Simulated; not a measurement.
The gradient vanishes at this geometry of ZrH4.

```xyz
5

Zr     0.0000     0.0000     0.0000
H      0.0000     0.0000     1.8483
H      1.7426     0.0000    -0.6161
H     -0.8713     1.5092    -0.6161
H     -0.8713    -1.5092    -0.6161
```
Charge 0, spin multiplicity 1.

Task: A frequency calculation with CCSD(T)/def2-TZVP with def2 ECPs, restricted, no frozen orbitals follows. What does it show?

Result: Minimum. Vibrational wavenumbers (cm⁻¹): 514, 514, 514, 613, 613, 1713, 1713, 1713, 1773. Frozen orbitals beyond the core potentials: 0.
